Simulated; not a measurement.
All-electron atom: No II in [Rn] 5f14 7s1. All-electron calculation, Dirac Kohn-Sham, PBE, spin-unpolarised, spherical densities, finite nucleus; Fermi nuclear charge, rms radius 5.9 fm (estimated from 0.836 A^(1/3) + 0.57 fm). Program: a radial shooting solver on a logarithmic mesh with Libxc functionals.

Radial electron density D(r) = 4 pi r^2 rho(r):

```
   r/bohr * D(r) (the largest magnitude, 199, reaches the edge; | marks zero)
0.0006781 |      *
0.0009263 |         *
 0.001276 |              *
 0.001757 |                    *
 0.002419 |                           *
 0.003305 |                                   *
 0.004552 |                                         *
 0.006268 |                                             *
 0.008632 |                                             *
  0.01179 |                                         *
  0.01624 |                                       *
  0.02236 |                                             *
   0.0308 |                                                     *
  0.04208 |                                                     *
  0.05794 |                                             *
   0.0798 |                                                 *
   0.1099 |                                                      *
   0.1501 |                                        *
   0.2067 |                                      *
   0.2847 |                                      *
   0.3921 |                   *
   0.5357 |              *
   0.7377 |            *
    1.016 |      *
    1.399 |   *
    1.911 |*
    2.632 *
    3.625 *
    4.991 *
    6.819 *
    9.391 *
```

D(r) has 5 maxima, at r = 0.00712, 0.0361, 0.102, 0.247, 0.553 bohr, and minima at 0.0155, 0.0633, 0.178, 0.515 bohr, inside which lie 2.13, 10.74, 30.25, 64.26 electrons.

Timing: the calculation behind this took 0.18 s on one thread (processor not recorded).
